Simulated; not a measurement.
Reaction (formal exchange of groups at a Ge–S bond): `[CH3][GeH]([F])[SH]` + `CF` → `[CH3][GeH]([F])[CH2]F` + H₂S

Isolated molecules relaxed with PBE0-D4/def2-TZVP; ΔE leaves out vibrations. CCSD(T)/CBS adds triple-zeta CCSD(T) − MP2 to the extrapolated MP2 energy (def2 sets, frozen cores). This one scheme is used for every species. Functionals use def2-TZVPP. For Ge outer-core shells are correlated without core-valence functions, which leaves a few kJ/mol of doubt a bond. Scalar relativity is left out up to krypton. Each species was taken in one conformer, which may not be the lowest.

`[CH3][GeH]([F])[SH]`:

Cartesian coordinates in Å:
```
C 0.825 0.229 -0.872
Ge -0.793 -0.286 0.054
F -0.684 -2.018 0.248
S -0.971 0.636 2.052
H 0.837 1.306 -1.037
H 1.692 -0.053 -0.274
H 0.876 -0.286 -1.832
H -2.118 -0.029 -0.673
H 0.336 0.501 2.334
```

`CF`:

```xyz
5

C    -0.024    0.053   -0.018
F     0.520   -1.147    0.380
H     0.748    0.825    0.018
H    -0.842    0.316    0.657
H    -0.402   -0.046   -1.038
```

`[CH3][GeH]([F])[CH2]F`:

Z-matrix (Å, degrees):
```
C
Ge 1 1.933
H 1 1.090 2 110.0
H 1 1.091 2 110.3 3 120.3
H 1 1.090 2 109.3 3 -120.1
F 2 1.749 1 106.8 3 55.5
C 2 1.969 1 112.6 3 171.2
H 2 1.541 1 115.0 3 -60.7
F 7 1.387 2 110.3 1 -31.5
H 7 1.094 2 110.1 1 -151.3
H 7 1.095 2 110.9 1 88.4
```

H₂S:

Z-matrix (Å, degrees):
```
S
H 1 1.341
H 1 1.341 2 92.3
```

Q: Is it downhill or uphill in electronic energy at CCSD(T)/CBS, and by how much? (An estimate is asked.)

A: the program gave: Uphill: ΔE = +81.7 kJ/mol.

Q: What do these levels give: ωB97X-V, PBE0, MP2/def2-TZVPP, SCS-MP2/def2-TZVPP, CCSD/def2-TZVPP, CCSD(T)/def2-TZVPP? (Best estimate.)

A: the program gave: ωB97X-V 79.4, PBE0 83.6, MP2/def2-TZVPP 84.8, SCS-MP2/def2-TZVPP 83.2, CCSD/def2-TZVPP 78.8, CCSD(T)/def2-TZVPP 79.4 kJ/mol.

Largest T1 diagnostic among the species: 0.011.

In def2-TZVPP, CCSD(T) changes the Hartree–Fock value by −9.3 kJ/mol (the triples alone add +0.6 kJ/mol) and MP2 changes it by −4.0 kJ/mol.

Wall-clock times of runs on species here (3 to 11 atoms): PBE0-D4/def2-TZVPP single point (4 runs), 0.25 to 4.2 s each; wB97X-V/def2-TZVPP single point (4 runs), 0.45 to 10 s each; PBE0-D4/def2-TZVP vibrational analysis (3 runs), 2.9 to 62 s each; PBE0-D4/def2-TZVP relaxation (4 runs), 0.6 to 51 s each; CCSD(T)/def2-TZVPP single point (4 runs), 0.3 s to 6.8 min each. They ran on 2 to 4 threads of Arm Neoverse V1 or Intel Xeon Platinum 8581C (where recorded). Some hosts were shared with other jobs. The program was a development build.
